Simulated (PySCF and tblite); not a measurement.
Results of a calculation; reference values are marked as such.
C5H3BrO2S, numbered as in [O:1]=[c:2]1[cH:3][c:4]([SH:5])[c:6]([Br:7])[cH:8][o:9]1. Conformers came from 60 starts (ETKDG and KDG, MMFF94s, GFN2-xTB); geometries are GFN2-xTB. Energies: PBE0-D3(BJ)/pcSseg-1, with GFN2-xTB thermal terms (modes under about 100 cm⁻¹ blended into free rotors). Symmetry numbers and mirror images are counted. Conformers within 2.5 kcal/mol (GFN2-xTB free energy) were kept, 2 at most. GIAO shieldings: PBE0/pcSseg-1. Shifts are against TMS (¹H), TMS (¹³C) at the same level. (PySCF 2.14, tblite 0.8.)

Torsions listed: C3–C4–S5–H5.

```csv
conformer,shape,point group,mirror pair,ΔE(DFT),Δ(G−E) at 298.15 K,δ H3 (ppm)
1,0°,Cs,no,0.00,0.00,6.17
2,180°,Cs,no,0.01,-0.13,6.34
```

Energies in kcal/mol; the thermal term leaves out symmetry numbers and mirror images.

(1) Work out the weights at 298.15 K and the ¹H shift of H3 under fast exchange.

The minima are those of GFN2-xTB; planar forms about aryl–S or allylic bonds may be saddles in DFT. Spin–orbit effects of the heavy atoms on shieldings are missing. Other tautomers (keto or thione forms) aren't considered and may dominate.

## Answers

(1) RT = 0.592 kcal/mol. Each conformer gets RT ln(σ/g), with σ the rotational symmetry number and g = 2 for a mirror pair: 1: σ = 1, g = 1, G = 0.00 + 0.00 + 0.00 = 0.00, 0.11 above the lowest, exp(−ΔG/RT) = 0.829; 2: σ = 1, g = 1, G = 0.01 − 0.13 + 0.00 = -0.11, 0.00 above the lowest, exp(−ΔG/RT) = 1.000. The sum is 1.829, so the weights are 45.3, 54.7 %. The averaged shift is 6.26 ppm. At 298.15 K the leading conformer alone gives 6.34 ppm and bare DFT energies give 6.25 ppm.


Conformer gaps in pcSseg-1 on xTB geometries can be 2 kcal/mol off for S=O, P=O and other polar bonds.

Run time: the run behind this (12 atoms in its input) took 61 s of wall time on one thread of Arm Neoverse V1. The host was shared with other jobs.
